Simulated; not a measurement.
The first iterations of a band of ClH + F3HSi (7 atoms, charge 0, multiplicity 1).

Computed with an electronic-structure code, RKS B3LYP-D4/def2-SVP.

```yaml
movable_images: 5
climbing_image: yes
spring: 5.0 eV/Å²
optimiser: quadratic models (default)
start_path: through a guess of the saddle point
force_threshold: 0.05 eV/Å
iteration_limit: 60
end_points: relaxed
```

Image 0:

```xyz
7
Properties=species:S:1:pos:R:3
Si 0.374 0.000 -0.180
H 0.464 0.000 1.280
F 1.849 0.000 -0.813
F -0.377 1.302 -0.733
F -0.377 -1.302 -0.733
Cl -2.759 0.000 1.395
H -2.431 0.000 2.644
```

Image 6:

```xyz
7
Properties=species:S:1:pos:R:3
Si -0.422 0.000 -0.725
H -0.266 0.000 2.830
F 0.611 0.000 0.495
F -0.145 1.295 -1.615
F -0.145 -1.295 -1.614
Cl -2.321 0.000 -0.040
H -0.570 0.000 3.528
```

| iteration | highest image above the first end (eV) | largest band force component (eV/Å) |
| --- | --- | --- |
| 1 | 3.962 | 19.850 |
| 2 | 2.599 | 9.275 |
| 3 | 1.841 | 2.463 |
| 4 | 1.376 | 1.360 |
| 5 | 1.232 | 3.020 |

Q: Does the band converge within its limit, and where does its top end?

A: It converged. It ended after 17 iterations with the highest image 1.778 eV above the first end. Neighbouring images differ by up to 1.5 eV, so the band resolves the path poorly. A vibrational analysis at the climbing image gives one clearly imaginary mode, 990i cm⁻¹: a first-order saddle point. The orbitals stay closed-shell, which can raise the energy where a bond breaks towards radicals; this wasn't checked here.

Run time: 87 s on 2 threads of Intel(R) Xeon(R) 6975P-C (Granite Rapids), on a shared host, peak memory 0.2 GiB.
